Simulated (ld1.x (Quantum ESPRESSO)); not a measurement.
Sn (Z = 50) ultrasoft: all-electron and pseudo phase curves

ld1.x (Quantum ESPRESSO) 7.5 input, shortened:

```
&input
   title='Sn', zed=50., rel=1, dft='BP', iswitch=3,
   config='[Kr] 4d10 5s1.5 5p2.5'
 /
 &inputp
   pseudotype=3, tm=.true., lloc=-1, rcloc=2.30,
   nlcc=.true., rcore=0.70,
   which_augfun='PSQ', rmatch_augfun_nc=.true.
 /
6
5S  1  0   1.50   0.00  1.65  1.80  0.0
5S  1  0   0.00  -0.30  1.65  1.80  0.0
5P  2  1   2.50   0.00  1.80  2.50  0.0
5P  2  1   0.00   0.30  1.80  2.50  0.0
4D  3  2  10.00   0.00  1.25  1.45  0.0
4D  3  2   0.00  -1.10  1.25  1.45  0.0
 &test
   configts(1)='4d10 5s1.5 5p2.5'
 /
```

The phase is arctan(r·u′/u) with u = r·R(r), unwrapped; energies in Ry, scanned from -4 to 5 Ry. A pole is an energy at which the radial function vanishes at the test radius. The pseudo phase is shifted by a multiple of π to meet the all-electron one at the reference energy, and phase errors are pseudo minus all-electron; the curves can meet again beyond the range given. Levels narrower than the energy grid can be missing from the lists of poles.

For each channel, where are the poles, and over which energies does the pseudopotential scatter like the atom?

```json
{"channel": "s", "radius (bohr)": "2.70", "reference energy (Ry)": "-0.82", "poles, all-electron": "0.35", "poles, pseudo": "0.35", "unbroken range about the reference energy with phases within 0.05 rad": "the whole range", "phase error 1 Ry above the reference energy (rad)": "-0.000"}
{"channel": "p", "radius (bohr)": "2.70", "reference energy (Ry)": "-0.31", "poles, all-electron": "1.55", "poles, pseudo": "1.55", "unbroken range about the reference energy with phases within 0.05 rad": "below 3.8", "phase error 1 Ry above the reference energy (rad)": "-0.000"}
{"channel": "d", "radius (bohr)": "2.70", "reference energy (Ry)": "-1.96", "poles, all-electron": "-1.90, 3.72", "poles, pseudo": "-1.90, 3.76", "unbroken range about the reference energy with phases within 0.05 rad": "the whole range", "phase error 1 Ry above the reference energy (rad)": "-0.000"}
```

Note: ghost state, extra bound levels that the all-electron valence spectrum of the same l lacks: s at -73.2 eV. A true bound ghost makes a file unfit for plane-wave use.

Phases in the s channel:

```tsv
E (Ry)	all-electron	pseudo
-4.00	1.348	1.348
-3.52	1.325	1.325
-3.04	1.291	1.291
-2.56	1.239	1.239
-2.08	1.145	1.145
-1.60	0.914	0.914
-1.12	-0.001	-0.001
-0.64	-1.152	-1.152
-0.16	-1.447	-1.447
0.32	-1.566	-1.566
0.80	-1.638	-1.638
1.28	-1.697	-1.697
1.76	-1.758	-1.757
2.24	-1.835	-1.834
2.72	-1.958	-1.956
3.20	-2.214	-2.207
3.68	-2.921	-2.893
4.16	-3.903	-3.880
4.64	-4.299	-4.288
```

Time and hardware: the run behind this took 2.2 s of wall time on one thread (processor not recorded).
